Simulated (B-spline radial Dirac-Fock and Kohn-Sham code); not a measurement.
## Magnetic form factor of the 5f shell of Fm

System: neutral fermium, [Rn] 5f12 7s2.

Model: Dirac-Fock densities. Program: an atomic code on a B-spline grid. ⟨j_K⟩ is the integral of the 5f radial density with the spherical Bessel function j_K(4πsr), s = sin θ/λ.

Hund's rules give S = 1, L = 5, J = 6 for 5f12, so g = 1.167, and the dipole approximation is F = ⟨j0⟩ + C₂⟨j2⟩ with C₂ = (2 − g)/g = 0.714.

| s (Å⁻¹) | ⟨j0⟩ | ⟨j2⟩ | ⟨j4⟩ | ⟨j6⟩ | F (dipole) |
| --- | --- | --- | --- | --- | --- |
| 0 | 1.0000 | 0.0000 | 0.0000 | 0.0000 | 1.0000 |
| 0.05 | 0.9730 | 0.0107 | 0.0001 | 0.0000 | 0.9806 |
| 0.1 | 0.8976 | 0.0397 | 0.0009 | 0.0000 | 0.9259 |
| 0.15 | 0.7880 | 0.0792 | 0.0039 | 0.0002 | 0.8446 |
| 0.2 | 0.6612 | 0.1206 | 0.0101 | 0.0008 | 0.7473 |
| 0.25 | 0.5317 | 0.1571 | 0.0194 | 0.0021 | 0.6440 |
| 0.3 | 0.4102 | 0.1849 | 0.0313 | 0.0045 | 0.5423 |
| 0.35 | 0.3028 | 0.2024 | 0.0446 | 0.0079 | 0.4474 |
| 0.4 | 0.2125 | 0.2099 | 0.0582 | 0.0124 | 0.3624 |
| 0.45 | 0.1397 | 0.2085 | 0.0710 | 0.0177 | 0.2886 |
| 0.5 | 0.0836 | 0.1999 | 0.0823 | 0.0236 | 0.2264 |
| 0.6 | 0.0132 | 0.1686 | 0.0985 | 0.0360 | 0.1336 |
| 0.7 | -0.0163 | 0.1289 | 0.1052 | 0.0475 | 0.0758 |
| 0.8 | -0.0212 | 0.0900 | 0.1033 | 0.0566 | 0.0431 |
| 0.9 | -0.0139 | 0.0568 | 0.0950 | 0.0626 | 0.0267 |
| 1 | -0.0024 | 0.0315 | 0.0826 | 0.0652 | 0.0201 |
| 1.1 | 0.0089 | 0.0139 | 0.0684 | 0.0648 | 0.0188 |
| 1.2 | 0.0176 | 0.0031 | 0.0540 | 0.0618 | 0.0198 |
| 1.4 | 0.0257 | -0.0043 | 0.0290 | 0.0508 | 0.0227 |
| 1.6 | 0.0242 | -0.0014 | 0.0119 | 0.0372 | 0.0232 |

Radial moments of the shell: ⟨r²⟩ = 1.494, ⟨r⁴⟩ = 5.124, ⟨r⁶⟩ = 39.58 in powers of bohr.

Values without a named source are computed, but for edge energies of neutral atoms, which are taken from tables.
